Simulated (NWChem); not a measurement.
# InH3O2F2; SMILES of its parts O.[OH][In]([F])[F]

```xyz
8

In    -0.0059     0.1959     0.1045
F      0.6730    -1.3521     1.1517
F      1.3517     1.4974    -0.4157
O     -1.9591     0.5543     0.1310
H     -2.1519     1.4837    -0.0401
O      0.0448    -1.5938    -1.3264
H     -0.8267    -1.9341    -1.5697
H      0.3575    -2.1380    -0.5725
```
Atoms are numbered in this order, from 1.

Program: NWChem. Coordinates come from a PBE0/def2-SVP optimisation. def2 effective core potentials on In; no spin-orbit coupling. Level PBE/def2-SVP: energy and gradient on several grids; changes count from the extra-fine grid, which is no exact limit either.

| grid | size of the energy change (μHa) | largest change of a gradient component (μHa/bohr) | time, medium = 1 (rough) |
|---|---|---|---|
| xcoarse | 3000 | 9000 | about 1 |
| coarse | 20 | 600 | about 1 |
| medium | < 10 | 80 | about 1 |
| fine | < 10 | < 30 | about 1 |
| xfine | < 10 | < 30 | 2 |
